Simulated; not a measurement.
A set of 12 reactions (substitution), with CCSD(T)/CBS values in kJ/mol:

```
                                                                     reaction     ΔE
                  `C/N=C\Br` + `C=[C]([AlH2])S` → `C=[C]([AlH2])SC` + `N=CBr`    5.5
                     `C[Se]C(O)O` + `CO[SiH2]S` → `CO[SiH2]SC` + `OC(O)[SeH]`   17.9
`C[O][SnH]([Cl])[Cl]` + `[NH2][SnH3]` → `C[NH][SnH3]` + `[OH][SnH]([Cl])[Cl]`  -11.5
 `CC(C)S[SiH3]` + `C[O][SnH]([SH])[Cl]` → `C[O][SnH]([Cl])[S]C` + `CCS[SiH3]`   22.7
                `[CH3][AlH][CH2]CCl` + `C#CO` → `C#CO[CH2][AlH][CH3]` + `CCl`   25.4
                `CS[SiH]1CC1` + `CO[SiH](O)F` → `CO[SiH](F)OC` + `S[SiH]1CC1`   44.7
`[CH3][Al]1[CH]=[C]1F` + `[OH][Sn][OH]` → `C[O][Sn][OH]` + `F[C]1=[CH][AlH]1`  109.9
                                       `B[SiH2]CCl` + H–F → `B[SiH2]CF` + HCl   46.6
            `Cc1cc[nH]c1` + `C=CN[SiH2]Cl` → `C=CN(C)[SiH2]Cl` + `c1cc[nH]c1`   27.8
                                  `NCSCO` + `N[SiH2]N` → `N[SiH2]NCO` + `NCS`   24.7
                 `[CH3][Ga]([Br])[Br]` + `C=C=N` → `C=C=NC` + `[Br][GaH][Br]`   71.2
  `[NH2][Al]([OH])[CH]=O` + `OC[SiH2]Cl` → `O=COC[SiH2]Cl` + `[NH2][AlH][OH]`  -61.6
```

Calculated with an electronic-structure code (gas phase, PBE0-D4/def2-TZVP geometries, no zero-point term in ΔE). CBS: MP2 limit from def2 TZ/QZ plus the TZ coupled-cluster correction, frozen cores. This one scheme is used for every species. DFT in def2-TZVPP. B3LYP here is the variant with VWN-RPA as its local correlation; programs differ in this. Elements past krypton have def2 core potentials. For Br, Ga, Se, Sn outer-core shells are correlated without core-valence functions, which leaves a few kJ/mol of doubt a bond. Scalar relativity is left out up to krypton. Each species was taken in one conformer, which may not be the lowest. Close contacts that the SMILES don't draw, and that count in the energies: Cl···B 2.22 Å in `B[SiH2]CCl`.

Question: Give the mean, mean absolute and largest difference (level minus CCSD(T)/CBS, kJ/mol) for: PBE-D4, r2SCAN-D4, B3LYP-D4, ωB97X-V, r2SCAN, PBE0, B3LYP, MP2/def2-TZVPP, SCS-MP2/def2-TZVPP, HF/def2-QZVPP, MP2/def2-QZVPP, HF/CBS(def2), MP2/CBS(def2), CCSD/CBS(def2). (Estimate.)

Answer: Computed: 
| level | mean | mean absolute | largest |
| --- | --- | --- | --- |
| PBE-D4 | -2.0 | 4.4 | -8.8 |
| r2SCAN-D4 | -2.6 | 4.9 | -14.5 |
| B3LYP-D4 | -4.1 | 5.4 | -15.9 |
| ωB97X-V | -4.8 | 5.2 | -15.0 |
| r2SCAN | -2.5 | 5.1 | -14.0 |
| PBE0 | -2.0 | 3.3 | -7.8 |
| B3LYP | -3.9 | 6.8 | -26.9 |
| MP2/def2-TZVPP | 1.2 | 3.0 | 9.6 |
| SCS-MP2/def2-TZVPP | -1.8 | 2.8 | -6.6 |
| HF/def2-QZVPP | -9.2 | 12.8 | -58.6 |
| MP2/def2-QZVPP | 2.1 | 3.6 | 13.0 |
| HF/CBS(def2) | -9.3 | 12.8 | -58.7 |
| MP2/CBS(def2) | 2.9 | 4.1 | 15.7 |
| CCSD/CBS(def2) | -0.6 | 2.2 | -9.5 |

The largest T1 diagnostic in the set is 0.018, for `[OH][Sn][OH]` (customary mark 0.02).

CCSD(T)/CBS is a level of theory with its own doubt, and the functionals carry their triple-zeta basis error, so these figures describe this set and don't rank the functionals.

Wall-clock times of runs on species here (2 to 15 atoms): PBE-D4/def2-TZVPP single point (48 runs), 0.2 to 10 s each on 2 to 4 threads, plus one NVIDIA H100 GPU for 4 of the runs; B3LYP-D4/def2-TZVPP single point (48 runs), 0.25 to 14 s each on 2 to 4 threads, plus one NVIDIA H100 GPU for 4 of the runs; wB97X-V/def2-TZVPP single point (48 runs), 0.4 to 22 s each on 2 to 4 threads, plus one NVIDIA H100 GPU for 4 of the runs; CCSD(T)/def2-QZVPP single point (12 runs), 0.75 to 54 s each on 2 to 4 threads, plus one NVIDIA H100 GPU for 7 of the runs; PBE0-D4/def2-TZVP relaxation (48 runs), 0.65 to 95 s each on 2 to 4 threads, plus one NVIDIA H100 GPU for 6 of the runs; PBE0-D4/def2-TZVP vibrational analysis (39 runs), 1.2 s to 6.6 min each on 2 to 4 threads, plus one NVIDIA H100 GPU for 3 of the runs. They ran on various AMD EPYC, Arm Neoverse and Intel Xeon processors (where recorded). Some hosts and some GPUs were shared, so the times are rough. The program was a development build.
